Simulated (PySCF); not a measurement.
C2H5ClF2Si, SMILES CC(F)(F)[SiH2]Cl.

Geometry: PBE0-D3(BJ)/def2-SVP. The structure was generated by enumeration, and PubChem lists no compound with its InChIKey, so it may never have been made. The values are those of a single conformer.

Two levels are set side by side: TDDFT-PBE/def2-SVPD (PySCF) and TDDFT-LC-ωPBE/def2-SVPD (PySCF). Vertical, same geometry. The lowest singlet is HOMO→LUMO 99 % with PBE and HOMO→LUMO 84 % with the other functional; states are paired by order. Differences are taken from unrounded values.

```tsv
quantity	TDDFT-LC-ωPBE
lowest singlet excitation (eV)	7.65
lowest triplet excitation (TDA) (eV)	7.10
first bright state (f over 0.05) (eV)	9.01
its oscillator strength	0.07
```

What does TDDFT-PBE give, and how far is it from TDDFT-LC-ωPBE? (Estimate from the structure and the level; the computed values follow.)


| quantity | TDDFT-PBE | TDDFT-PBE minus TDDFT-LC-ωPBE |
|---|---|---|
| lowest singlet excitation (eV) | 6.17 | -1.47 |
| lowest triplet excitation (TDA) (eV) | 5.85 | -1.25 |
| first bright state (f over 0.05) (eV) | 7.43 | -1.58 |
| its oscillator strength | 0.05 | -0.01 |

Functionals without exact exchange tend to place singlet excitations lower, as here. Differences between two approximate levels are no errors against the true value.

Rough cost on one machine, each run with all the roots and properties that it gave: TDDFT-LC-ωPBE against TDDFT-PBE about 7 times.
